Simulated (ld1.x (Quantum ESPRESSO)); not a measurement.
## Building the TM potential for Zn (LDA (PZ), scalar-relativistic).

zinc (Zn), norm-conserving Troullier–Martins (Kleinman–Bylander form), made with ld1.x (Quantum ESPRESSO) 7.5 (LDA (PZ), scalar-relativistic). Core [Ar], reference 3d10 4s1.5 4p0.5. Waves: 4s (bound): rc 0.70 bohr; 4p (bound): rc 3.15 bohr; 3d (bound): rc 1.05 bohr. Local part: the d channel. Core correction: a·sin(br)/r model core inside 0.45 bohr.

All-electron outer shells of the reference configuration (LDA (PZ), scalar-relativistic, ld1.x):

| shell | level (eV) | outermost node (bohr) | outermost maximum (bohr) |
| --- | --- | --- | --- |
| 3s | -129.79 | 0.28 | 0.59 |
| 3p | -84.43 | 0.25 | 0.59 |
| 3d | -11.57 | – | 0.56 |
| 4s | -6.99 | 0.85 | 2.06 |
| 4p | -1.81 | 0.92 | 2.93 |

(1) Does this generation succeed?

## Answers

(1) No. ld1.x (Quantum ESPRESSO) 7.5 stopped with "run_pseudo: Errors in PS-KS equation": the pseudo-atom solver did not find the valence states with the expected number of nodes, which is the usual sign of a ghost state. The 4s radius of 0.70 bohr lies inside the outermost node of the all-electron wave at 0.85 bohr. Before that it printed "Warning: n=1, l=0 expected 0 nodes, found 1".

Timing: the run behind this lasted 1.1 s of wall time on one thread (processor not recorded).
